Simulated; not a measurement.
Results of a calculation; reference values are marked as such.
All-electron atom: Th3+ in [Rn] 5f1. Level of theory: scalar-relativistic Kohn-Sham, LDA (Slater exchange, Perdew-Wang correlation), spin-unpolarised, spherical densities, finite nucleus; Fermi nuclear charge, rms radius 5.7848 fm (a radial shooting solver on a logarithmic mesh with Libxc functionals).

Normalised radial functions P(r) = r R(r), r in bohr:

```
   r/bohr * 5d, o 6d (the largest magnitude, 1.14, reaches the edge; | marks zero, & curves that meet)
 0.000558                             &
0.0007623                             &
 0.001041                             &
 0.001423                             &
 0.001944                             &
 0.002655                             &
 0.003628                             &
 0.004956                             &
  0.00677                             &
 0.009249                             &
  0.01264                             &
  0.01726                             o*
  0.02358                             |o*
  0.03222                             |o *
  0.04402                             | o   *
  0.06013                             |  o     *
  0.08215                             |   o      *
   0.1122                             |  o     *
   0.1533                             o *
   0.2095                   *      o  |
   0.2862             *          o    |
   0.3909                      *    o |
   0.5341                             |    o      *
   0.7296                             |       o                  *
   0.9968                             |   o                     *
    1.362                       o     |              *
     1.86              o              |    *
    2.542             o               |*
    3.472                  o          *
    4.744                        o    *
     6.48                            o*
    8.853                             &
```

5d: eigenvalue -109.07 eV, 2 radial nodes at r = 0.161, 0.443 bohr, <r> = 0.932 bohr, 90 % of the charge inside 1.36 bohr. 6d (empty): eigenvalue -21.655 eV, 3 radial nodes at r = 0.160, 0.430, 1.13 bohr, <r> = 2.64 bohr, 90 % of the charge inside 3.84 bohr.

Cost: the run behind this took 0.23 s of wall time on one thread (processor not recorded).
